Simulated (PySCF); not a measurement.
Molfile (atoms numbered from 1):
```
C4H12GeOSi
     RDKit          3D

 19 19  0  0  0  0  0  0  0  0999 V2000
    3.0094   -1.3504    0.2562 Si  0  0  0  0  0  4  0  0  0  0  0  0
    1.6050   -0.4811    0.2023 O   0  0  0  0  0  0  0  0  0  0  0  0
    1.0413    1.0527   -0.5255 Ge  0  0  0  0  0  4  0  0  0  0  0  0
   -0.8768    0.9851   -0.2400 C   0  0  0  0  0  0  0  0  0  0  0  0
   -1.3776    0.6726    1.1915 C   0  0  0  0  0  0  0  0  0  0  0  0
   -2.4563   -0.2359    0.5727 C   0  0  0  0  0  0  0  0  0  0  0  0
   -1.6307   -0.2765   -0.7268 C   0  0  0  0  0  0  0  0  0  0  0  0
    2.7663   -2.5914    1.0475 H   0  0  0  0  0  0  0  0  0  0  0  0
    4.1109   -0.5698    0.9053 H   0  0  0  0  0  0  0  0  0  0  0  0
    3.4621   -1.7332   -1.1195 H   0  0  0  0  0  0  0  0  0  0  0  0
    1.7451    2.2086    0.2181 H   0  0  0  0  0  0  0  0  0  0  0  0
    1.4518    1.0421   -2.0149 H   0  0  0  0  0  0  0  0  0  0  0  0
   -1.3473    1.9018   -0.6315 H   0  0  0  0  0  0  0  0  0  0  0  0
   -1.7036    1.5207    1.8122 H   0  0  0  0  0  0  0  0  0  0  0  0
   -0.6368    0.0865    1.7574 H   0  0  0  0  0  0  0  0  0  0  0  0
   -3.4062    0.3026    0.4309 H   0  0  0  0  0  0  0  0  0  0  0  0
   -2.6687   -1.1923    1.0741 H   0  0  0  0  0  0  0  0  0  0  0  0
   -2.1655   -0.2098   -1.6861 H   0  0  0  0  0  0  0  0  0  0  0  0
   -0.9690   -1.1564   -0.7537 H   0  0  0  0  0  0  0  0  0  0  0  0
  1  2  1  0
  2  3  1  0
  3  4  1  0
  4  5  1  0
  5  6  1  0
  6  7  1  0
  7  4  1  0
  1  8  1  0
  1  9  1  0
  1 10  1  0
  3 11  1  0
  3 12  1  0
  4 13  1  0
  5 14  1  0
  5 15  1  0
  6 16  1  0
  6 17  1  0
  7 18  1  0
  7 19  1  0
M  END
```

Geometry: PBE0-D3(BJ)/def2-SVP; GIAO shifts from PySCF 2.14.0 with density-fitted response routines, gas phase, non-relativistic, averaged over equivalent atoms.

At PBE0/pcSseg-1 (210 basis functions, 77 s wall time on 1 thread of an Arm Neoverse N1, shared host):
```tsv
atoms	δ (ppm)
Si1	-34.2
O2	-11.3
Ge3	-25.4
C4	26.0
C6	25.5
C5/C7	24.4
H8/H9/H10	5.06
H11/H12	4.98
H15/H19	2.46
H16	2.26
H13	2.04
H17	1.91
H14/H18	1.77
```

Shifts are taken against calculated references (same method and geometry level): TMS for $^{29}$Si (σ = 351.99 ppm) and $^{13}$C (σ = 184.41 ppm) and $^{1}$H (σ = 31.27 ppm); $^{17}$O (σ = 334.56 ppm) vs H2O; $^{73}$Ge (σ = 1330.28 ppm) vs GeMe4.

**Question.** Predict the values at KT2/pcSseg-1 on the same geometry.

**Answer.** 
| atoms | δ at KT2/pcSseg-1 | change |
| --- | --- | --- |
| Si1 | -31.1 | +3.1 |
| O2 | -4.3 | +7.0 |
| Ge3 | -29.0 | -3.6 |
| C4 | 30.9 | +4.9 |
| C6 | 28.4 | +2.9 |
| C5/C7 | 27.6 | +3.2 |
| H8/H9/H10 | 5.24 | +0.18 |
| H11/H12 | 5.16 | +0.18 |
| H15/H19 | 2.66 | +0.20 |
| H16 | 2.40 | +0.14 |
| H13 | 2.37 | +0.33 |
| H17 | 2.05 | +0.14 |
| H14/H18 | 1.92 | +0.15 |

Scale: TMS for $^{29}$Si (361.05 ppm) and $^{13}$C (183.22 ppm) and $^{1}$H (31.18 ppm); H2O for $^{17}$O (330.66 ppm); $^{73}$Ge (1323.40 ppm) vs GeMe4 (reference shieldings calculated alike).

The largest change is at O2 (oxygen bonded to Ge, Si). Cost: 210 basis functions, 87 s wall time on 1 thread of an Arm Neoverse N1, shared host. The order of the carbon signals is the same at both levels.

Relativistic effects, spin–orbit coupling among them, are left out; they matter for Ge and for the light atoms bonded to it. Experimental scales use liquid or dissolved standards, which lie at an offset from isolated H2O (liquid H2O: subtract about 36 ppm).
